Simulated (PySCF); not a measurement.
## Bond length, frequency and bond energy of AcP by level of theory

State: singlet, about 0.1 electrons in the 5f shell (Mulliken). Set-up: PySCF, spin-free X2C with a Gaussian nucleus, basis sets Ac ANO-RCC-VDZP, P ANO-RCC-VDZP. De refers to Ac (6d1 7s2) + P in their high-spin ground configurations, without counterpoise correction. A positive dipole means Ac(−)P(+). Levels whose curve was spin-contaminated or gave no clean fit are not listed.

```csv
Level,Re (Å),ωe (cm⁻¹),De (eV),μ (D)
RHF,2.533,407,n/a,-9.56
RHF-CCSD,2.567,379,2.01,n/a
RHF-CCSD(T),2.588,369,2.43,n/a
LDA,2.532,393,3.97,-6.33
PBE,2.550,385,3.32,-6.60
r²SCAN,2.531,400,3.05,-7.18
PBE0,2.521,406,2.94,-7.48
MN15,2.526,385,2.34,-6.70
CAM-B3LYP,2.524,406,2.48,-7.79
```

The bond length runs from 2.521 Å (PBE0) to 2.588 Å (RHF-CCSD(T)). De spans 2.01 eV (RHF-CCSD, coupled cluster) to 3.97 eV (LDA, local density).

Correlated steps freeze 39 core orbitals. Correlated levels converge slowly with the basis: in double zeta they bind strong bonds too weakly, by up to about 1 eV, and carry superposition errors of some tenths. Spin–orbit coupling is left out, which matters for elements this heavy, above all for dissociation energies. Where the molecule has an RHF reference, its open-shell atoms are computed with UHF. The CCSD T1 diagnostic is raised, a sign that a single reference may not be enough here.

The whole job (state search and all levels along the bond) took about 28 min on 2 threads of Arm Neoverse V1 (shared host), peak memory 3.1 GiB.
